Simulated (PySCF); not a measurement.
## Complete the spectrum of C2H8FPSi2

Compound: C2H8FPSi2.
SMILES: `C=C[Si@@H](F)P[SiH3]`

Computed, not measured: TDDFT B3LYP/def2-SVPD, vertical, gas phase, core orbitals frozen in the response in PySCF. Isolated species at its GFN2-xTB geometry (one conformer only).

Lowest singlets, with some entries withheld (?).

```
state  E (eV)       f  main configurations (H = HOMO, L = LUMO)
   S1    5.35   0.037                                 H→L (98%)
   S2    5.93  0.0048                               H→L+1 (86%)
   S3    6.23   0.024                               H→L+2 (90%)
   S4    6.31  0.0019                  H-2→L (72%), H-1→L (20%)
   S5       ?   0.015                               H→L+3 (84%)
   S6       ?   0.066     H-1→L (40%), H→L+4 (26%), H-3→L (17%)
   S7       ?   0.051     H→L+4 (60%), H-3→L (17%), H-1→L (10%)
   S8       ?   0.021                               H→L+5 (81%)
```

Problem. Supply the missing values.

Solution. 
- S5: E = 6.58 eV
- S6: E = 6.66 eV
- S7: E = 6.83 eV
- S8: E = 6.93 eV

Problem. What is the mean static polarisability from the same response equations?

Solution. 105.6 au (15.65 Å³), with principal values 81.2, 101.2 and 134.5 au.

Problem. Where do the lowest triplets lie (Tamm–Dancoff)?

Solution. T1 4.34 eV, H-1→L (64%), H→L (17%), H-2→L (8%); T2 5.12 eV, H→L (71%), H-1→L (10%); T3 5.49 eV, H→L+1 (66%), H→L+2 (15%). E(S1) − E(T1) = +1.01 eV.

Problem. How far apart are S6 and S7, in eV and cm⁻¹?

Solution. 6.832 − 6.660 = 0.172 eV, or about 1390 cm⁻¹.

Timing: the TDDFT B3LYP/def2-SVPD run behind this (14 atoms in its input) needed 56 s of wall time on one thread of Arm Neoverse N1, with a peak memory of 0.75 GiB. The host was shared with other jobs, which can slow a run.
